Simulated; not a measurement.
Values are calculated unless marked as measured or tabulated.
Species: Am II. Configuration: [Rn] 5f7 7s1 (the NIST ground configuration). Code: a radial shooting solver on a logarithmic mesh with Libxc functionals. Model: scalar-relativistic Kohn-Sham, Slater X-alpha with alpha = 0.876, spin-unpolarised, spherical densities, point nucleus.

Unscreened Slater integrals over Kohn-Sham orbitals (hartree).

integral,value
"F0(7s,7s)",0.25118
"F0(7s,5f)",0.31607
"G3(7s,5f)",0.020565
"F0(7s,6p)",0.30669
"G1(7s,6p)",0.032015
"F0(7s,6s)",0.31421
"G0(7s,6s)",0.012613
"F0(5f,5f)",0.71903
"F2(5f,5f)",0.35108
"F4(5f,5f)",0.22715
"F6(5f,5f)",0.16602
"F0(5f,6p)",0.58636
"F2(5f,6p)",0.26194
"G2(5f,6p)",0.18003
"G4(5f,6p)",0.13110
"F0(5f,6s)",0.67744
"G3(5f,6s)",0.21668
"F0(6p,6p)",0.52571
"F2(6p,6p)",0.28666
"F0(6p,6s)",0.57740
"G1(6p,6s)",0.35537
"F0(6s,6s)",0.65580

Derived for the open shells (J is the average intra-shell exchange parameter used in DFT+U). 5f: F4/F2 = 0.647, F6/F2 = 0.473, J = (286 F2 + 195 F4 + 250 F6)/6435 = 0.02894 hartree.

Time and hardware: the run behind this needed 0.25 s of wall time on one thread (processor not recorded).
